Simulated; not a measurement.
# One elementary step

Start structure (BNH$_{7}$O$_{2}$F, closed shell), relaxed at PBE0-D4/def2-TZVP:

```csv
atom,x (Å),y (Å),z (Å)
B1,-0.3714,-0.1486,-0.4626
H2,0.5978,-0.9191,-0.6702
O3,-0.7110,0.5951,-1.6299
O4,-1.4720,-0.7248,0.2286
H5,0.5584,0.4361,1.4842
N6,0.2024,0.9297,0.6679
H7,1.3266,-1.3570,0.5348
F8,1.7954,-1.3319,1.3558
H9,-0.1138,0.4266,-2.3574
H10,-2.1735,-0.9364,-0.3884
H11,0.9418,1.5145,0.2939
H12,-0.5805,1.5159,0.9434
```

The step: BH₃O₂ ([OH][BH][OH]) + NH₃ + HF → BNH₄O₂ ([NH2][B]([OH])[OH]) + HF + H₂; bonds formed: H2–H7, H5–F8; dative contacts that become bonds: B1–N6; bonds broken: B1–H2, H5–N6, H7–F8. Computed with an electronic-structure code (basis: def2-TZVPP and def2-QZVPP); correlated methods freeze the cores. Extrapolation: Hartree–Fock as exp(−7.88 √X), correlation as X^−2.97. Energies below are by CCSD(T) at an estimated basis limit (MP2 extrapolated from triple and quadruple zeta, plus CCSD(T) − MP2 in triple zeta).

(1) What are the electronic barrier and the energy of the step, from the start structure to the end structure? (To be estimated.)

The T1 diagnostic stays at or below 0.013.

## Answers

(1) Computed: Barrier 22.88 kcal/mol; step energy -12.63 kcal/mol (downhill); reverse barrier, their difference, 35.51 kcal/mol. Barrier and step energy count from the start structure, the reverse barrier from the end structure.

The saddle point: One imaginary mode of 978i cm⁻¹.
```tsv
pair	start (Å)	saddle (Å)	end (Å)
B1–N6	1.66	1.54	1.44
H2–H7	1.47	0.89	0.75
H5–F8	2.16	1.30	0.95
B1–H2	1.26	1.59	3.56
H5–N6	1.02	1.15	1.72
H7–F8	0.95	1.33	2.51
```

Zero-point energy (harmonic, PBE0-D4): ZPE is 59.10 kcal/mol at the start and 55.64 kcal/mol at the saddle, so the barrier goes from 22.88 to 19.42 kcal/mol.

Labels in which every atom is bracketed show which atoms are joined, not bond orders.

For scale, one of the runs: CCSD(T)/def2-TZVPP, 253 basis functions, launched by `dft run in.yaml --threads 8 --pin off --events-out ev --progress --plain --max-ram 19148MiB`. The run took 2.1 min on 8 CPU threads of an Arm Neoverse V1 (shared host), with 6.2 GiB of host memory at its peak.
